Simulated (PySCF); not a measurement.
Input file for PySCF: R-MP2/6-31G* on BFH4O (SMILES BF.O), a point of a bond scan (R = 1.321 Å).

```python
from pyscf import gto, scf, dft, mp
from pyscf.data.elements import chemcore

mol = gto.M(
    atom='''
    B    -0.69712148    0.24214872    0.15347662
    H    -0.95709492    0.40604774    1.43780008
    H    -1.54976694   -0.17853158   -0.57952617
    F     0.15679436    1.16836710   -0.40105240
    O     0.34632678   -1.19622151    0.24625223
    H     1.12413546   -0.97129229    0.77640151
    H     0.66293638   -1.39759941   -0.64584812
    ''',
    basis='6-31g*',
    cart=True,
    charge=0, spin=0, verbose=3, max_memory=1800)
mf = scf.RHF(mol)
mf.conv_tol = 1e-8
mf.max_cycle = 100
mf.kernel()
if not mf.converged:
    mf = mf.newton().run(mf.mo_coeff, mf.mo_occ)
pt = mp.MP2(mf, frozen=chemcore(mol)).run()
```

Question: Predict the final total energy.

Answer: -201.7797 hartree.
